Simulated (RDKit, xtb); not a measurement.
Species: CH₂O₃, net charge 0, singlet state. SMILES: O=C(O)O

Atoms: O1, C2, O3, O4, H5, H6. Bonds: O1-C2, O1-H5, C2-O3, C2-O4, O4-H6.

Optimised bond lengths (Å) and angles (degrees) at several levels: MMFF94 with RDKit; GFN1-xTB with xtb; GFN2-xTB with xtb.

```tsv
coordinate	MMFF94	GFN1-xTB	GFN2-xTB
O1-C2	1.333	1.329	1.329
O1-H5	0.976	0.969	0.968
C2-O3	1.213	1.199	1.196
C2-O4	1.333	1.329	1.329
C2-O1-H5	104.4	108.8	110.3
O1-C2-O3	124.8	124.2	124.9
```
